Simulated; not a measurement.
Reactions of `[F][GeH]([F])[Cl]`.

Computed with an electronic-structure code on PBE0-D4/def2-TZVP structures; ΔE is electronic, products minus reactants. CCSD(T)/CBS is the MP2 limit (def2-TZVPP, def2-QZVPP) plus CCSD(T) − MP2 in def2-TZVPP, frozen cores. This one scheme is used for every species. Double bonds are as drawn, so ΔE can hold a change between cis and trans. DFT in def2-TZVPP. def2 core potentials past Kr. For Ga, Ge, I, In, Se, V outer-core shells are correlated without core-valence functions, which leaves a few kJ/mol of doubt a bond. Scalar relativity is left out up to krypton. Each species was taken in one conformer, which may not be the lowest.

```json
{"reaction": "`[F][GeH]([F])[Cl]` + `CO[SiH](Cl)C#N` → `N#[C][GeH]([F])[F]` + `CO[SiH](Cl)Cl`", "PBE0-D4 (eV)": "0.03"}
{"reaction": "`[F][GeH]([F])[Cl]` + `[O]=[V]([OH])([F])[Cl]` → `[F][GeH]([F])[F]` + `[O]=[V]([OH])([Cl])[Cl]`", "PBE0-D4 (eV)": "0.15"}
{"reaction": "`[F][GeH]([F])[Cl]` + `C[CH2][In]([NH2])[SH]` → `C[CH2][GeH]([F])[Cl]` + `[NH2][In]([F])[SH]`", "PBE0-D4 (eV)": "-0.23"}
{"reaction": "`[F][GeH]([F])[Cl]` + `C[CH2][AlH][SeH]` → `C[CH2][GeH]([F])[Cl]` + `[F][AlH][SeH]`", "PBE0-D4 (eV)": "-1.29"}
{"reaction": "`[F][GeH]([F])[Cl]` + `F[SiH](F)S` → `[F][GeH]([SH])[Cl]` + `F[SiH](F)F`", "PBE0-D4 (eV)": "-0.81"}
{"reaction": "`[F][GeH]([F])[Cl]` + `[F][Ga]([F])[SH]` → `[F][GeH]([SH])[Cl]` + `[F][Ga]([F])[F]`", "PBE0-D4 (eV)": "0.41"}
{"reaction": "`[F][GeH]([F])[Cl]` + `[CH3][GeH]([F])[SiH2]F` → `F[SiH2][GeH]([F])[Cl]` + `[CH3][GeH]([F])[F]`", "PBE0-D4 (eV)": "-0.15"}
{"reaction": "`[F][GeH]([F])[Cl]` + `O[SiH](O)N[SiH](O)Cl` → `[OH][GeH]([F])[F]` + `O[Si@@H](Cl)N[Si@@H](O)Cl`", "PBE0-D4 (eV)": "0.34"}
{"reaction": "`[F][GeH]([F])[Cl]` + `[SiH3]/C=C/I` → `[F][GeH]([Cl])[I]` + `F/C=C/[SiH3]`", "PBE0-D4 (eV)": "-0.02"}
{"reaction": "`[F][GeH]([F])[Cl]` + `C[NH][Al]([F])[Cl]` → `C[NH][GeH]([F])[Cl]` + `[F][Al]([F])[Cl]`", "PBE0-D4 (eV)": "-0.39"}
```

Question: Give the CCSD(T)/CBS values in the same order. (An estimate is asked.)

Answer: Computed: 0.00, 0.04, -0.24, -1.41, -0.89, 0.42, -0.16, 0.33, 0.16, -0.48 eV.

Largest T1 diagnostic: 0.032, for `[O]=[V]([OH])([Cl])[Cl]`, so its coupled-cluster energy is less sure.

Wall times of runs on species here (4 to 13 atoms): PBE0-D4/def2-TZVPP single point (29 runs), 0.7 to 7 s each on 2 to 4 threads, plus one NVIDIA H100 GPU for 3 of the runs; CCSD(T)/def2-TZVPP single point (29 runs), 2.1 s to 3.8 min each on 2 to 4 threads, plus one NVIDIA H100 GPU for 11 of the runs; PBE0-D4/def2-TZVP relaxation (29 runs), 4.5 to 81 s each on 2 to 4 threads, plus one NVIDIA H100 GPU for 6 of the runs; PBE0-D4/def2-TZVP vibrational analysis (20 runs), 12 s to 3 min each on 2 to 4 threads, plus one NVIDIA H100 GPU for one of the runs. They ran on various AMD EPYC, Arm Neoverse and Intel Xeon processors (where recorded). Some hosts and some GPUs were shared with other jobs. The program was a development build.
